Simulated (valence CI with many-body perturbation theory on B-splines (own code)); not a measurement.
# Fm XXVIII: one-electron terms

Method: valence CI with perturbative core correlation (CI+MBPT): five valence electrons over a frozen Dirac-Fock core [Xe] 4f14, a basis of 7 s, 7 p, 8 d, 6 f, 4 g, 1 h functions for each j, with the one-electron correlation potential Σ1, the two-electron term Σ2, the three-electron term Σ3, Breit, model QED; selected CI, second order for the rest, scaled by the run's own slope (own B-spline code, finite nucleus).

The last digits are not significant, and no measured levels were compared; by estimate large intervals hold to a few tenths of a per cent, small ones and those within an open d or f shell to about a per cent. Among the levels kept, up to 440 cm⁻¹ of a level comes from second order outside the variational space, and about a tenth of that is noise between levels of different J, which matters for small intervals. Excitations out of the core, of the other parity, are not computed and may begin above about 97.5 eV (a cautious bound); beyond it only levels of the ground parity were kept, without lifetimes.

These are the spectroscopic orbitals of the CI (the correlating ones are not listed), shaped by the core and the other valence electrons. h is the expectation value of the core's Dirac-Fock operator, without the valence repulsion; Σ1 is computed up to l = 3 at one energy for each symmetry, that of its lowest orbital but kept below the first core excitation, so for empty shells it is not the orbital's own correlation shift; Breit and QED include the response of the core.

```csv
Orbital,h (hartree),Σ1 (cm⁻¹),Breit (cm⁻¹),QED (cm⁻¹),⟨r⟩ (bohr)
6s1/2,-26.759,-14714,3993,3279,0.9586
7s1/2,-17.544,-5732,2113,1734,1.465
8s1/2,-12.427,-2989,1229,1025,2.079
6p1/2,-25.266,-13860,5992,400,0.9913
7p1/2,-16.731,-5749,3258,221,1.512
8p1/2,-11.934,-3070,1904,133,2.141
6p3/2,-23.427,-9944,2641,513,1.077
7p3/2,-15.742,-4486,1501,293,1.611
8p3/2,-11.336,-2487,1071,180,2.258
5d3/2,-34.651,-19798,5129,-687,0.6500
6d3/2,-21.099,-8845,2257,-220,1.132
7d3/2,-14.433,-4386,1248,-117,1.705
5d5/2,-33.902,-18192,2912,-332,0.6673
6d5/2,-20.753,-8724,1373,-79.9,1.153
7d5/2,-14.239,-4364,792,-40.6,1.730
5f5/2,-27.863,-33461,777,-560,0.7218
6f5/2,-17.944,-9593,484,-221,1.255
5f7/2,-27.68,-29129,-165,-430,0.7289
6f7/2,-17.849,-9091,45.4,-163,1.263
5g7/2,-22.089,,-475,-252,0.8012
5g9/2,-22.073,,-778,-226,0.8030
```

Among the shells of the start configuration 5d5, Σ1 is largest in size for 5d3/2, where it is 0.26 % of h.

Lowest root of each symmetry, sizes in configuration state functions:

```csv
J,Parity,Roots,Reference,Variational,Second order,Change by selected CI (cm⁻¹),Change by second order (cm⁻¹)
1/2,even,8,134,31970,720767,-6946,-29
3/2,even,11,241,30380,1301745,-6469,-97
5/2,even,15,308,30270,1958566,-6583,-164
7/2,even,12,320,29134,1944136,-6104,-246
9/2,even,8,295,29251,1925929,-6333,-255
11/2,even,5,236,29281,1697538,-6308,-120
13/2,even,2,171,29307,1111380,-6073,-50
1/2,odd,14,48,31991,853781,-13510,-123
3/2,odd,24,83,31401,1526183,-12022,-324
5/2,odd,31,100,29960,2067086,-13716,-462
7/2,odd,31,99,29142,2350732,-13423,-551
9/2,odd,27,80,28510,2334316,-12928,-742
11/2,odd,22,57,28041,2114035,-12712,-690
13/2,odd,15,34,28835,1689478,-12890,-578
15/2,odd,9,17,29459,1285534,-13225,-284
17/2,odd,4,6,30292,732318,-12851,-118
19/2,odd,2,2,25487,459886,-12930,-23
```

The run behind this took 17 min on one thread of Intel Xeon at 2.3 GHz. The host was shared with other jobs, which can slow a run.
